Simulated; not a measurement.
## Molecular dynamics of H$_{3}$C$_{2}$N

Input:

```yaml
accuracy: low
crystal:
  lattice:
    - [8.051748, 0.0, 0.0]
    - [0.0, 8.051748, 0.0]
    - [0.0, 0.0, 8.051748]
  atoms:
    - { symbol: C, position: [0.03317591, 0.74192226, 0.49813333] }
    - { symbol: C, position: [0.09434153, 0.67110852, 0.65218397] }
    - { symbol: "N", position: [0.14349188, 0.61416754, 0.77553881] }
    - { symbol: H, position: [0.12446009, 0.82782757, 0.44475627] }
    - { symbol: H, position: [0.00603251, 0.64262755, 0.40878937] }
    - { symbol: H, position: [-0.08244621, 0.81100045, 0.52001095] }
    - { symbol: C, position: [0.7080197, 0.7313589, 0.90068961] }
    - { symbol: C, position: [0.83223616, 0.80940946, 1.00492675] }
    - { symbol: "N", position: [0.92996165, 0.87446397, 1.08917742] }
    - { symbol: H, position: [0.69134565, 0.80178763, 0.78462217] }
    - { symbol: H, position: [0.74418999, 0.60380543, 0.86825489] }
    - { symbol: H, position: [0.58835703, 0.72525297, 0.96579075] }
    - { symbol: C, position: [0.46718569, 0.53098289, 0.42603391] }
    - { symbol: C, position: [0.52049631, 0.46513179, 0.58503789] }
    - { symbol: "N", position: [0.56322601, 0.41218935, 0.71256013] }
    - { symbol: H, position: [0.5553949, 0.48889821, 0.33013499] }
    - { symbol: H, position: [0.34106711, 0.48714721, 0.39777727] }
    - { symbol: H, position: [0.46976602, 0.66777791, 0.429643] }
    - { symbol: C, position: [0.31701206, 0.11234099, 0.79112993] }
    - { symbol: C, position: [0.27391806, 0.13019722, 0.6172612] }
    - { symbol: "N", position: [0.24026348, 0.1437669, 0.47757236] }
    - { symbol: H, position: [0.45301271, 0.1094576, 0.80286361] }
    - { symbol: H, position: [0.27157155, 0.22122549, 0.85975351] }
    - { symbol: H, position: [0.26162246, -0.00173527, 0.84170284] }
    - { symbol: C, position: [0.0611131, 0.27204609, 0.12816445] }
    - { symbol: C, position: [-0.06737333, 0.32734084, 0.24150067] }
    - { symbol: "N", position: [-0.17218382, 0.37195768, 0.33049788] }
    - { symbol: H, position: [0.18115485, 0.27124141, 0.19337131] }
    - { symbol: H, position: [0.03354807, 0.14377575, 0.08948447] }
    - { symbol: H, position: [0.06594664, 0.35569495, 0.02004467] }
    - { symbol: C, position: [0.55378506, 0.06733966, 0.23506227] }
    - { symbol: C, position: [0.60383775, -0.01275629, 0.38807376] }
    - { symbol: "N", position: [0.64221338, -0.07932898, 0.51017273] }
    - { symbol: H, position: [0.52934625, 0.19888571, 0.25865928] }
    - { symbol: H, position: [0.65337803, 0.05653184, 0.14285901] }
    - { symbol: H, position: [0.43959529, 0.00934369, 0.18825687] }
basis:
  ecutwfc: 420.0
kpoints:
  mp_grid: { grid: [1, 1, 1] }
hamiltonian:
  xc: pbe
  dispersion: d3bj
scf:
  occupations: { method: fermi_dirac, width: 0.02 }
  lower_state_search: "off"
md:
  timestep: 0.5
  n_steps: 300
  ensemble: nvt_langevin
  temperature: 1000.0
  initial_velocities: maxwell_boltzmann
  seed: 36397
  friction: 0.02
```

Run as:

```bash
$ dft run input.yaml --threads 1 --pin off --max-ram 3072MiB --backend cpu --events-out ev --progress --plain --runs-dir out
```

It starts from a partly relaxed structure (largest force component 0.25 eV/Å).

Output, in part (step lines):

```
md step     0: t =     0.00 fs  T =   972.2 K  F+E_penalty+E_count = -5602.26767899 eV  E_kin = 4.524100 eV  (10 SCF iters)
[... lines left out ...]
```

The steps, from the saved trajectory:

```tsv
time (fs)	T (K)	potential energy less start (eV)
0.0	972	0.000
5.0	597	1.654
10.0	579	2.014
15.0	771	1.498
20.0	548	2.449
25.0	560	2.372
30.0	716	1.925
35.0	872	1.762
40.0	804	1.980
45.0	742	2.394
50.0	769	2.928
55.0	891	2.962
60.0	963	3.277
65.0	1010	3.130
70.0	1027	3.539
75.0	975	3.831
80.0	1023	3.271
85.0	892	3.584
90.0	939	3.337
95.0	926	3.655
100.0	870	4.049
105.0	976	3.829
110.0	937	4.038
115.0	1149	3.508
120.0	1120	3.803
125.0	1098	4.342
130.0	1196	3.755
135.0	1211	4.043
140.0	1072	4.749
145.0	1208	4.138
150.0	1080	4.494
```

All steps were run. A run of 0.15 ps of so small a system gives no equilibrium averages. Limits of this set-up: coarse k mesh, low accuracy level.

Mean squared displacements from the first frame to the last, about the centre of mass: C 0.45 Å², N 0.70 Å², H 1.87 Å².

Last frame:

```xyz
36
Lattice="8.0517 0.0000 0.0000 0.0000 8.0517 0.0000 0.0000 0.0000 8.0517" Properties=species:S:1:pos:R:3
C 0.521 7.102 4.250
C 0.991 6.311 5.245
N 1.363 5.605 6.117
H -0.102 7.951 4.405
H 1.419 7.325 3.606
H -0.290 6.529 3.712
C 5.699 5.481 8.092
C 6.676 6.524 8.540
N 7.572 7.192 8.623
H 6.196 4.906 7.249
H 5.704 4.901 8.923
H 4.817 6.235 7.845
C 4.316 4.895 3.684
C 4.790 3.834 4.662
N 4.880 2.747 5.133
H 4.633 4.535 2.684
H 3.236 5.092 3.888
H 4.736 5.960 3.915
C 3.302 0.531 6.525
C 2.520 1.441 5.699
N 1.723 1.989 5.059
H 4.382 0.247 6.137
H 3.600 1.114 7.267
H 2.733 -0.399 6.896
C 1.035 2.986 0.625
C -0.220 2.947 1.387
N -1.033 2.716 2.231
H 1.301 1.916 0.735
H 0.802 3.063 -0.342
H 1.716 3.514 1.441
C 4.238 0.483 2.261
C 5.187 0.357 3.380
N 5.720 0.018 4.314
H 4.250 1.456 1.681
H 4.769 -0.255 1.605
H 3.241 0.247 2.663
```

Time of the run: 9.4 min on 1 thread of Intel(R) Xeon(R) Platinum 8488C (Sapphire Rapids), with other jobs on the host, peak memory 0.54 GiB.
